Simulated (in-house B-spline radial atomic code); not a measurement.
The numbers below are computed, except where a source is named.
**Extrapolating the RPA correlation energy in partial waves: the oganesson ion Og⁷⁺**

All-electron RPA on Hartree-Fock orbitals from a B-spline radial code for spherical atoms, scalar-relativistic (spin-free one-electron X2C), finite nucleus, configuration [Rn] 5f14 6d10 7s1, highest spin. The configuration is carried over from the isoelectronic series. Without the two-electron picture change, the correlation of inner shells comes somewhat too large for so heavy an element. With empty states up to angular momentum L the sums are:

```csv
L,E_c(L) (hartree)
5,-8.824716
6,-9.553894
7,-9.957206
```

For large l each further wave adds A/(l + 1/2)⁴, because the basis must build the cusp where two electrons meet.

Task: Estimate the limit from L = 6 and L = 7.

Result: Wave 7 adds -0.403312, against a sum of (l + 1/2)⁻⁴ of 3.16049e-04, so A = -1276.1. The sum over l > 7 is ζ(4, 8.5) = 6.4602e-04, close to 1/(3 × 8³) = 6.5104e-04. The tail is -0.824393 and the limit -10.78160 hartree.

Task: How good is the estimate?

Result: A run to L = 11 sums to -10.47876 and extrapolates to -10.66858 hartree, 20.89 millihartree from the run before, so it has not settled and is itself too deep. The estimate differs from that by -113.02 millihartree, while the bare sum at L = 7 misses 711.4 millihartree (6.7 %).

Run times: 7 timed runs behind this took 14 to 26 s of wall time each (median 20 s), on one thread (processor not recorded).
